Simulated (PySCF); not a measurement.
Ionisation energy of At⁺ by level of theory

At⁺ [Xe] 4f14 5d10 6s2 6p4 (3P) → At²⁺ [Xe] 4f14 5d10 6s2 6p3 (4S), as a difference of total energies. Calculation: PySCF 2.14, in aug-cc-pVDZ-PP with ECP60MDF (5s4p3d, 32 functions); a scalar-relativistic core potential. Correlated levels: valence: 5s2 5p6 5d10 frozen. The calculations carry no spin-orbit coupling.

| method | ionisation energy (eV) |
| --- | --- |
| UHF | 16.590 |
| SCS-MP2 (valence) | 16.984 |
| CCSD (valence) | 17.021 |
| CCSDT (valence) | 17.032 |

Question: Estimate what MP2 (valence) gives.

Answer: 16.974 eV, closest to SCS-MP2 (valence) among the rows shown.

Question: Estimate what CCSD(T) (valence) gives.

Answer: 17.030 eV, closest to CCSDT (valence) among the rows shown.

Spin-orbit coupling is strong in these open shells (close to jj coupling). The scalar numbers leave it out and a first-order estimate fails, so it can dominate the gap to the real levels.

Errors of the correlated levels include the incompleteness of this basis and the frozen core.

For comparison: 17.88 ± 0.02 eV (semi-empirical (NIST evaluation); NIST Atomic Spectra Database, ionization energies).
